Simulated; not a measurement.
A set of 12 reactions (isomerisation), with CCSD(T)/CBS values in kJ/mol:

```csv
reaction,ΔE
`CC(=S)O[SiH2]O` → `O[Si]1(S)CCO1`,-105.4
`[CH3][GeH2][Cl]` → `Cl[CH2][GeH3]`,155.1
`C=CO[SiH2]C` → `C/C=C(\O)[SiH3]`,132.7
`[CH3][GeH]([F])[CH]=O` → `F[CH2][GeH]1[CH2][O]1`,205.5
`OB([SiH3])CF` → `OBC(F)[SiH3]`,-8.9
`FCC(F)CC(F)F` → `FCCC(F)(F)CF`,4.4
`CB(O)[SiH3]` → `COB[SiH3]`,98.9
`BN[SiH2]O` → `OBN[SiH3]`,-14.5
`[SiH3][SnH]1[CH2][CH2]1` → `C=C[SiH2][SnH3]`,-3.2
`[SiH3][C@H]1C[C@@H]1Cl` → `C[Si@H]1C[C@H]1Cl`,-25.5
`CB/C=C/[SiH3]` → `BC[SiH]1CC1`,38.9
`[SiH3][C@H]1C[C@@H]1Cl` → `[SiH3]C1(Cl)CC1`,-0.2
```

Program: an electronic-structure code. Geometries: PBE0-D4/def2-TZVP. ΔE: electronic, gas phase. CCSD(T)/CBS is the MP2 limit (def2-TZVPP, def2-QZVPP) plus CCSD(T) − MP2 in def2-TZVPP, frozen cores. Double bonds are as drawn, so ΔE can hold a change between cis and trans. Functionals use def2-TZVPP. B3LYP here is the variant with VWN-RPA as its local correlation; programs differ in this. def2 core potentials past Kr. For Ge, Sn outer-core shells are correlated without core-valence functions, which leaves a few kJ/mol of doubt a bond. Scalar relativity is left out up to krypton. One conformer a species, not always the lowest.

Question: Give the mean, mean absolute and largest difference (level minus CCSD(T)/CBS, kJ/mol) for: r2SCAN-D4, PBE0-D4, B3LYP-D4, ωB97X-V, ωB97M-V, B2PLYP, PBE, PBE0, HF/def2-TZVPP, MP2/def2-TZVPP, SCS-MP2/def2-TZVPP, CCSD/def2-TZVPP, MP2/CBS(def2), CCSD/CBS(def2). (An estimate is asked.)

Answer: The calculation gave: 
```tsv
level	mean	mean absolute	largest
r2SCAN-D4	-1.2	4.3	-17.2
PBE0-D4	-3.3	5.9	-21.2
B3LYP-D4	3.1	4.7	17.4
ωB97X-V	-2.5	5.0	-19.7
ωB97M-V	-1.7	3.3	-9.5
B2PLYP	2.9	4.1	13.2
PBE	-3.0	8.0	-19.0
PBE0	-3.2	5.7	-19.0
HF/def2-TZVPP	9.5	19.3	51.4
MP2/def2-TZVPP	1.0	4.0	-11.7
SCS-MP2/def2-TZVPP	2.3	4.6	12.8
CCSD/def2-TZVPP	1.1	4.9	-16.4
MP2/CBS(def2)	0.5	4.7	-13.9
CCSD/CBS(def2)	0.6	2.5	-6.4
```

The largest T1 diagnostic in the set is 0.016, for `[SiH3][SnH]1[CH2][CH2]1` (customary mark 0.02).

CCSD(T)/CBS is a level of theory with its own doubt, and the functionals carry their triple-zeta basis error, so these figures describe this set and don't rank the functionals.

Wall times of runs on species here (8 to 14 atoms): PBE0-D4/def2-TZVPP single point (23 runs), 1.9 to 23 s each on 2 to 4 threads, plus one NVIDIA H100 GPU for 5 of the runs; wB97X-V/def2-TZVPP single point (23 runs), 2.6 to 25 s each on 2 to 4 threads, plus one NVIDIA H100 GPU for 5 of the runs; MP2/def2-QZVPP single point (23 runs), 3.5 to 55 s each on 2 to 4 threads, plus one NVIDIA H100 GPU for 5 of the runs; PBE0-D4/def2-TZVP vibrational analysis (12 runs), 93 s to 4.2 min each on 2 to 4 threads, plus one NVIDIA H100 GPU for 2 of the runs. They ran on various AMD EPYC, Arm Neoverse and Intel Xeon processors (where recorded). Some hosts and some GPUs were shared, so the times are rough. The program was a development build.
